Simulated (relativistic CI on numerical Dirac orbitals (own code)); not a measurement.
# Rg IV: what numerical and physical settings do to a radial Dirac CI calculation

Reference input:

```
atom Rg  Z=111  charge=3  electrons=108
nucleus A=282  rms_radius_fm=6.0522
hamiltonian dirac-coulomb  breit=on  qed=on  c_scale=1
orbitals kli  potential=per-configuration
slater_scale 1
correlation none
mixing on
grid step=0.0125 r_max=80.9
scf mixing=0.4 start=green max_iterations=150 tolerance=2e-08 node_fill=0.05
configurations
  [Rn] 5f14 6d6 7s2
end
```

Computed lowest total energy -46036.56882 Ha, first excitation 6778.4 cm⁻¹, 13 SCF steps. Runs with settings changed; * marks those that are bad on purpose:

```csv
Changed,Outcome,Lowest level,ΔE (Ha),First excitation (cm⁻¹),SCF steps,Message
"Slater scale 0.6, node fill of the KLI weights 0.5, grid step 0.03",converged,6d6 3F_4,0.0416,3995.3,13,
SCF mixing 0.1,converged,6d6 5D_4,-7.85e-09,6778.4,31,
end of the grid at 40.45 bohr,converged,6d6 5D_4,-2.18e-11,6778.4,13,
Breit term off,converged,6d6 5D_4,-76.9,6767.4,13,
Slater scale 0 *,converged,6d6 3F_4,0.055,7.4,13,
SCF tolerance 0.05 *,converged,6d6 5D_4,0.046,6796.0,5,
```

With so few configurations and no correlation, terms lie too far apart (by 10 to 50 % near neutrality), their order can be wrong, and levels of other configurations are missing.
